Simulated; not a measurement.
Values are calculated unless marked as measured or tabulated.
Problem. Excited configurations of the curium ion Cm+: one electron is placed in a higher orbital outside [Rn] 5f8. The ground configuration is [Rn] 5f7 7s2. Level of theory: Dirac Kohn-Sham, PBE, spin-unpolarised, spherical densities, finite nucleus; open shells fill j = l - 1/2 first; Fermi nuclear charge, rms radius 5.8153 fm (a radial shooting solver on a logarithmic mesh with Libxc functionals). Excitation = E - E(ground); binding = E(ion) - E, where the ion is the core of charge +2; n* = 2/sqrt(2 binding) in atomic units, and the quantum defect is n - n*.

| outer orbital | excitation (eV) | binding (eV) | n* | quantum defect | eigenvalue (eV) | <r> (bohr) |
|---|---|---|---|---|---|---|
| 6d3/2 | 1.100 | 9.754 | 2.362 | 3.638 | -6.213 | 3.073 |
| 6f5/2 | 7.350 | 3.504 | 3.941 | 2.059 | -2.486 | 8.732 |
| 7s1/2 | -1.138 | 11.992 | 2.130 | 4.870 | -9.112 | 3.686 |
| 7p1/2 | 2.169 | 8.685 | 2.503 | 4.497 | -6.419 | 4.532 |
| 7d3/2 | 6.242 | 4.612 | 3.435 | 3.565 | -3.467 | 7.773 |

Estimate the row for 7f5/2.

Solution. excitation (eV) 8.490; binding (eV) 2.364; n* 4.798; quantum defect 2.202; eigenvalue (eV) -1.788; <r> (bohr) 14.89. The Delta-SCF ionisation energy is 10.854 eV (NIST Atomic Spectra Database: 12.4 eV, semi-empirical). Self-interaction in the functional shifts the binding energies and quantum defects, so they are the method's values and not measured ones. Spin polarisation and multiplet splitting are left out, so open shells lie too high by an amount that depends on their filling. A negative excitation energy means that this level of theory puts the configuration below the NIST ground configuration.

Beside tabulated values, note that spin-unpolarised runs miss the spin-polarisation part of the exchange energy of open shells.

Run times: 8 timed runs behind this took 0.19 to 0.22 s of wall time each (median 0.21 s), on one thread (processor not recorded).
